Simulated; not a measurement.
**Molecular dynamics of BClFH2N**

Input:

```yaml
crystal:
  periodic: [false, false, false]
  atoms:
    - { symbol: B, position_ang: [0.051772, -0.04363, -0.063316] }
    - { symbol: F, position_ang: [-0.023433, -0.575734, 1.151362] }
    - { symbol: "N", position_ang: [1.261414, -0.006293, -0.747692] }
    - { symbol: H, position_ang: [2.11375, -0.378532, -0.349966] }
    - { symbol: H, position_ang: [1.355411, 0.390204, -1.671441] }
    - { symbol: Cl, position_ang: [-1.424813, 0.613984, -0.783947] }
basis:
  gaussian: { orbitals: def2-SVP }
hamiltonian:
  xc: pbe0
  dispersion: d4
md:
  timestep: 0.25
  n_steps: 250
  ensemble: nve
  temperature: 700.0
  initial_velocities: maxwell_boltzmann
  seed: 646898
```

Command:

```bash
$ dft run input.yaml --threads 2 --pin off --max-ram 3072MiB --backend cpu --events-out ev --progress --plain --runs-dir out
```

It starts from a relaxed structure.

Output, in part (one step line in 5, the closing report, with atoms numbered from 0):

```
md step     0: t =     0.00 fs  T =   700.0 K  F+E_penalty+E_count = -17425.72879271 eV  E_kin = 0.361928 eV  conserved = -17425.36686471 eV  (25 SCF iters)
md step     5: t =     1.25 fs  T =   483.4 K  F+E_penalty+E_count = -17425.61592771 eV  E_kin = 0.249937 eV  conserved = -17425.36599097 eV  (31 SCF iters)
md step    10: t =     2.50 fs  T =   367.6 K  F+E_penalty+E_count = -17425.55568529 eV  E_kin = 0.190059 eV  conserved = -17425.36562657 eV  (23 SCF iters)
md step    15: t =     3.75 fs  T =   558.8 K  F+E_penalty+E_count = -17425.65556410 eV  E_kin = 0.288922 eV  conserved = -17425.36664187 eV  (31 SCF iters)
md step    20: t =     5.00 fs  T =   466.8 K  F+E_penalty+E_count = -17425.60776940 eV  E_kin = 0.241369 eV  conserved = -17425.36640068 eV  (31 SCF iters)
md step    25: t =     6.25 fs  T =   202.4 K  F+E_penalty+E_count = -17425.47024434 eV  E_kin = 0.104627 eV  conserved = -17425.36561724 eV  (23 SCF iters)
md step    30: t =     7.50 fs  T =   260.6 K  F+E_penalty+E_count = -17425.50062636 eV  E_kin = 0.134756 eV  conserved = -17425.36587038 eV  (23 SCF iters)
md step    35: t =     8.75 fs  T =   470.7 K  F+E_penalty+E_count = -17425.61015472 eV  E_kin = 0.243351 eV  conserved = -17425.36680406 eV  (31 SCF iters)
md step    40: t =    10.00 fs  T =   289.3 K  F+E_penalty+E_count = -17425.51575024 eV  E_kin = 0.149567 eV  conserved = -17425.36618340 eV  (23 SCF iters)
md step    45: t =    11.25 fs  T =   118.0 K  F+E_penalty+E_count = -17425.42651851 eV  E_kin = 0.061031 eV  conserved = -17425.36548733 eV  (22 SCF iters)
md step    50: t =    12.50 fs  T =   332.1 K  F+E_penalty+E_count = -17425.53826935 eV  E_kin = 0.171715 eV  conserved = -17425.36655428 eV  (31 SCF iters)
md step    55: t =    13.75 fs  T =   334.0 K  F+E_penalty+E_count = -17425.53914297 eV  E_kin = 0.172673 eV  conserved = -17425.36646984 eV  (31 SCF iters)
md step    60: t =    15.00 fs  T =   104.3 K  F+E_penalty+E_count = -17425.41964107 eV  E_kin = 0.053908 eV  conserved = -17425.36573267 eV  (23 SCF iters)
md step    65: t =    16.25 fs  T =   117.9 K  F+E_penalty+E_count = -17425.42667536 eV  E_kin = 0.060969 eV  conserved = -17425.36570606 eV  (23 SCF iters)
md step    70: t =    17.50 fs  T =   374.7 K  F+E_penalty+E_count = -17425.56033761 eV  E_kin = 0.193733 eV  conserved = -17425.36660447 eV  (31 SCF iters)
md step    75: t =    18.75 fs  T =   336.9 K  F+E_penalty+E_count = -17425.54066845 eV  E_kin = 0.174216 eV  conserved = -17425.36645257 eV  (31 SCF iters)
md step    80: t =    20.00 fs  T =   154.5 K  F+E_penalty+E_count = -17425.44532269 eV  E_kin = 0.079893 eV  conserved = -17425.36542960 eV  (26 SCF iters)
md step    85: t =    21.25 fs  T =   374.4 K  F+E_penalty+E_count = -17425.55993424 eV  E_kin = 0.193556 eV  conserved = -17425.36637778 eV  (23 SCF iters)
md step    90: t =    22.50 fs  T =   493.8 K  F+E_penalty+E_count = -17425.62193641 eV  E_kin = 0.255304 eV  conserved = -17425.36663257 eV  (31 SCF iters)
md step    95: t =    23.75 fs  T =   288.9 K  F+E_penalty+E_count = -17425.51528106 eV  E_kin = 0.149398 eV  conserved = -17425.36588264 eV  (23 SCF iters)
md step   100: t =    25.00 fs  T =   235.9 K  F+E_penalty+E_count = -17425.48757192 eV  E_kin = 0.121964 eV  conserved = -17425.36560780 eV  (23 SCF iters)
md step   105: t =    26.25 fs  T =   492.3 K  F+E_penalty+E_count = -17425.62101501 eV  E_kin = 0.254544 eV  conserved = -17425.36647088 eV  (31 SCF iters)
md step   110: t =    27.50 fs  T =   530.7 K  F+E_penalty+E_count = -17425.64105407 eV  E_kin = 0.274397 eV  conserved = -17425.36665711 eV  (31 SCF iters)
md step   115: t =    28.75 fs  T =   298.7 K  F+E_penalty+E_count = -17425.51992275 eV  E_kin = 0.154458 eV  conserved = -17425.36546516 eV  (23 SCF iters)
md step   120: t =    30.00 fs  T =   445.3 K  F+E_penalty+E_count = -17425.59645444 eV  E_kin = 0.230259 eV  conserved = -17425.36619520 eV  (23 SCF iters)
md step   125: t =    31.25 fs  T =   598.3 K  F+E_penalty+E_count = -17425.67610286 eV  E_kin = 0.309344 eV  conserved = -17425.36675917 eV  (31 SCF iters)
md step   130: t =    32.50 fs  T =   368.9 K  F+E_penalty+E_count = -17425.55671868 eV  E_kin = 0.190746 eV  conserved = -17425.36597232 eV  (23 SCF iters)
md step   135: t =    33.75 fs  T =   235.4 K  F+E_penalty+E_count = -17425.48727193 eV  E_kin = 0.121704 eV  conserved = -17425.36556842 eV  (22 SCF iters)
md step   140: t =    35.00 fs  T =   448.5 K  F+E_penalty+E_count = -17425.59825223 eV  E_kin = 0.231913 eV  conserved = -17425.36633939 eV  (31 SCF iters)
md step   145: t =    36.25 fs  T =   525.2 K  F+E_penalty+E_count = -17425.63830679 eV  E_kin = 0.271536 eV  conserved = -17425.36677054 eV  (31 SCF iters)
md step   150: t =    37.50 fs  T =   249.6 K  F+E_penalty+E_count = -17425.49472204 eV  E_kin = 0.129075 eV  conserved = -17425.36564711 eV  (23 SCF iters)
md step   155: t =    38.75 fs  T =   274.4 K  F+E_penalty+E_count = -17425.50777155 eV  E_kin = 0.141885 eV  conserved = -17425.36588696 eV  (23 SCF iters)
md step   160: t =    40.00 fs  T =   479.3 K  F+E_penalty+E_count = -17425.61460872 eV  E_kin = 0.247831 eV  conserved = -17425.36677735 eV  (26 SCF iters)
md step   165: t =    41.25 fs  T =   308.8 K  F+E_penalty+E_count = -17425.52580061 eV  E_kin = 0.159671 eV  conserved = -17425.36612948 eV  (23 SCF iters)
md step   170: t =    42.50 fs  T =   125.4 K  F+E_penalty+E_count = -17425.43035125 eV  E_kin = 0.064814 eV  conserved = -17425.36553697 eV  (23 SCF iters)
md step   175: t =    43.75 fs  T =   297.6 K  F+E_penalty+E_count = -17425.52000084 eV  E_kin = 0.153856 eV  conserved = -17425.36614460 eV  (23 SCF iters)
md step   180: t =    45.00 fs  T =   448.1 K  F+E_penalty+E_count = -17425.59845264 eV  E_kin = 0.231684 eV  conserved = -17425.36676848 eV  (26 SCF iters)
md step   185: t =    46.25 fs  T =   227.8 K  F+E_penalty+E_count = -17425.48366552 eV  E_kin = 0.117772 eV  conserved = -17425.36589378 eV  (23 SCF iters)
md step   190: t =    47.50 fs  T =   192.8 K  F+E_penalty+E_count = -17425.46531513 eV  E_kin = 0.099682 eV  conserved = -17425.36563312 eV  (23 SCF iters)
md step   195: t =    48.75 fs  T =   471.1 K  F+E_penalty+E_count = -17425.61035624 eV  E_kin = 0.243579 eV  conserved = -17425.36677746 eV  (31 SCF iters)
md step   200: t =    50.00 fs  T =   397.5 K  F+E_penalty+E_count = -17425.57180146 eV  E_kin = 0.205503 eV  conserved = -17425.36629855 eV  (26 SCF iters)
md step   205: t =    51.25 fs  T =   201.6 K  F+E_penalty+E_count = -17425.46981618 eV  E_kin = 0.104253 eV  conserved = -17425.36556324 eV  (23 SCF iters)
md step   210: t =    52.50 fs  T =   336.1 K  F+E_penalty+E_count = -17425.53983427 eV  E_kin = 0.173801 eV  conserved = -17425.36603351 eV  (23 SCF iters)
md step   215: t =    53.75 fs  T =   518.0 K  F+E_penalty+E_count = -17425.63455562 eV  E_kin = 0.267844 eV  conserved = -17425.36671121 eV  (31 SCF iters)
md step   220: t =    55.00 fs  T =   339.4 K  F+E_penalty+E_count = -17425.54161051 eV  E_kin = 0.175476 eV  conserved = -17425.36613465 eV  (23 SCF iters)
md step   225: t =    56.25 fs  T =   213.8 K  F+E_penalty+E_count = -17425.47601733 eV  E_kin = 0.110546 eV  conserved = -17425.36547176 eV  (23 SCF iters)
md step   230: t =    57.50 fs  T =   477.7 K  F+E_penalty+E_count = -17425.61367802 eV  E_kin = 0.247000 eV  conserved = -17425.36667810 eV  (31 SCF iters)
md step   235: t =    58.75 fs  T =   461.3 K  F+E_penalty+E_count = -17425.60500656 eV  E_kin = 0.238515 eV  conserved = -17425.36649196 eV  (31 SCF iters)
md step   240: t =    60.00 fs  T =   210.1 K  F+E_penalty+E_count = -17425.47427670 eV  E_kin = 0.108651 eV  conserved = -17425.36562568 eV  (23 SCF iters)
md step   245: t =    61.25 fs  T =   254.9 K  F+E_penalty+E_count = -17425.49765276 eV  E_kin = 0.131795 eV  conserved = -17425.36585826 eV  (23 SCF iters)
md step   250: t =    62.50 fs  T =   467.1 K  F+E_penalty+E_count = -17425.60810247 eV  E_kin = 0.241529 eV  conserved = -17425.36657368 eV  (26 SCF iters)
Total energy: -17425.60812201 eV, -640.3792869824 hartree
Atom 0 at     0.054382    -0.093566    -0.055378 Å, force     0.071094     1.168848    -0.998083 eV/Å
Atom 1 at    -0.015774    -0.569272     1.156308 Å, force    -0.167241    -0.546071     0.751290 eV/Å
Atom 2 at     1.285241     0.029870    -0.725508 Å, force    -0.371831    -0.292915    -1.474144 eV/Å
Atom 3 at     2.075365    -0.577489    -0.516515 Å, force    -0.157122     0.261865     0.208848 eV/Å
Atom 4 at     1.262240     0.295903    -1.732233 Å, force     0.063927    -0.205224     1.222020 eV/Å
Atom 5 at    -1.435388     0.619799    -0.791319 Å, force     0.561174    -0.386502     0.290068 eV/Å
Dipole moment:     0.497267    -0.163593    -0.304047 e Å
```

All steps were run. The conserved energy stayed within 0.25 meV per atom of its start (net change 0.049 meV per atom), so the integration is sound. Over the second half the temperature averaged 0.49 of the 700 K drawn at the start: a run that starts near a minimum puts about half its kinetic energy into the potential. A run of 0.062 ps of so small a system gives no equilibrium averages.

The same pairs are bonded in the first frame and the last. Pairs count as bonded within 1.25 times the sum of covalent radii (0.12 Å more for H–H).

Last frame:

```xyz
6
Properties=species:S:1:pos:R:3
B 0.054 -0.094 -0.055
F -0.016 -0.569 1.156
N 1.285 0.030 -0.726
H 2.075 -0.578 -0.516
H 1.262 0.296 -1.732
Cl -1.435 0.620 -0.791
```

Run time: 3.4 min on 2 threads of Arm Neoverse V2, with other jobs on the host, peak memory 0.13 GiB.
